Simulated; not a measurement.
A set of 12 reactions (ligand exchange), with CCSD(T)/CBS values in kJ/mol:

| reaction | ΔE |
| --- | --- |
| `O[SiH](F)[O][GeH3]` + `C=C[SiH2]S` → `C=C[SiH2][S][GeH3]` + `O[SiH](O)F` | -14.0 |
| `N[SiH2]CBO` + HCl → `N[SiH2]CBCl` + H₂O | 33.9 |
| `BN([SiH2][SiH3])[SiH2]Cl` + `N#CO` → `BOC#N` + `[SiH3][SiH2]N[SiH2]Cl` | -2.8 |
| `[Cl][Hf]([Cl])([Cl])[c]1ccccc1` + `N=C=O` → `O=C=[N][Hf]([Cl])([Cl])[Cl]` + `c1ccccc1` | -165.7 |
| `C[SiH2][GeH2][Cl]` + H–F → `C[SiH2][GeH2][F]` + HCl | 27.0 |
| `C[CH](O)[InH2]` + H₂Se → `[SeH][InH2]` + `CCO` | -164.3 |
| `[SiH3][SiH2][S][GaH2]` + HCl → `[SiH3][SiH2]Cl` + `[SH][GaH2]` | -30.0 |
| `CC[N](C)[Al]([Cl])[Cl]` + HBr → `[Cl][Al]([Cl])[Br]` + `CCNC` | -62.7 |
| `Cl[SiH](Cl)[O][GeH3]` + `O[SiH2]F` → `F[SiH2]O[SiH](Cl)Cl` + `[OH][GeH3]` | 11.1 |
| `C[SiH](O)S[SiH3]` + `[OH][GeH3]` → `[SiH3][O][GeH3]` + `C[SiH](O)S` | -40.1 |
| `O=[CH][SnH2][GeH3]` + `NC1=C[SiH2]1` → `[GeH3][NH]C1=C[SiH2]1` + `O=[CH][SnH3]` | 42.3 |
| `C[SiH](O)S[SiH3]` + CH₃OH → `CO[SiH](C)O` + `[SiH3]S` | -34.7 |

Computed with an electronic-structure code on PBE0-D4/def2-TZVP structures; ΔE is electronic, products minus reactants. CCSD(T)/CBS is the MP2 limit (def2-TZVPP, def2-QZVPP) plus CCSD(T) − MP2 in def2-TZVPP, frozen cores. This one scheme is used for every species. Functionals use def2-TZVPP. B3LYP here is the variant with VWN-RPA as its local correlation; programs differ in this. def2 core potentials past Kr. For Br, Ga, Ge, Hf, In, Se, Sn outer-core shells are correlated without core-valence functions, which leaves a few kJ/mol of doubt a bond. Scalar relativity is left out up to krypton. Each species was taken in one conformer, which may not be the lowest.

**Question.** Give the mean, mean absolute and largest difference (level minus CCSD(T)/CBS, kJ/mol) for: ωB97M-V, B2PLYP, PBE, r2SCAN, PBE0, B3LYP, HF/def2-TZVPP, MP2/def2-TZVPP, SCS-MP2/def2-TZVPP, CCSD/def2-TZVPP, CCSD(T)/def2-TZVPP, HF/def2-QZVPP, MP2/CBS(def2), CCSD/CBS(def2). (An estimate is asked.)

**Answer.** The program gave:
| level | mean | mean absolute | largest |
| --- | --- | --- | --- |
| ωB97M-V | -0.6 | 2.5 | -5.8 |
| B2PLYP | -3.3 | 5.9 | -10.2 |
| PBE | 0.8 | 4.9 | 12.1 |
| r2SCAN | -1.7 | 3.7 | -8.2 |
| PBE0 | -0.9 | 5.0 | 9.5 |
| B3LYP | -4.9 | 9.3 | -16.5 |
| HF/def2-TZVPP | -12.8 | 18.9 | -33.4 |
| MP2/def2-TZVPP | 0.7 | 2.2 | -8.1 |
| SCS-MP2/def2-TZVPP | -1.6 | 4.3 | -12.5 |
| CCSD/def2-TZVPP | -1.8 | 4.8 | -8.6 |
| CCSD(T)/def2-TZVPP | 0.0 | 3.6 | -9.2 |
| HF/def2-QZVPP | -13.2 | 19.7 | -33.8 |
| MP2/CBS(def2) | 0.7 | 3.2 | 6.1 |
| CCSD/CBS(def2) | -1.8 | 2.8 | -5.4 |

The largest T1 diagnostic in the set is 0.018, for `N=C=O` (customary mark 0.02).

CCSD(T)/CBS is a level of theory with its own doubt, and the functionals carry their triple-zeta basis error, so these figures describe this set and don't rank the functionals.

Wall times of runs on species here (2 to 15 atoms): PBE0-D4/def2-TZVPP single point (44 runs), 0.15 to 13 s each on 2 to 5 threads, plus one NVIDIA H100 GPU for 5 of the runs; CCSD(T)/def2-QZVPP single point (11 runs), 0.75 to 87 s each on 2 to 4 threads, plus one NVIDIA H100 GPU for 3 of the runs; PBE0-D4/def2-TZVP relaxation (44 runs), 0.65 s to 1.7 min each on 2 to 5 threads, plus one NVIDIA H100 GPU for 5 of the runs; PBE0-D4/def2-TZVP vibrational analysis (37 runs), 0.8 s to 6.3 min each on 2 to 4 threads, plus one NVIDIA H100 GPU for one of the runs. They ran on various AMD EPYC, Arm Neoverse and Intel Xeon processors (where recorded). Some hosts and some GPUs were shared with other jobs. The program was a development build.
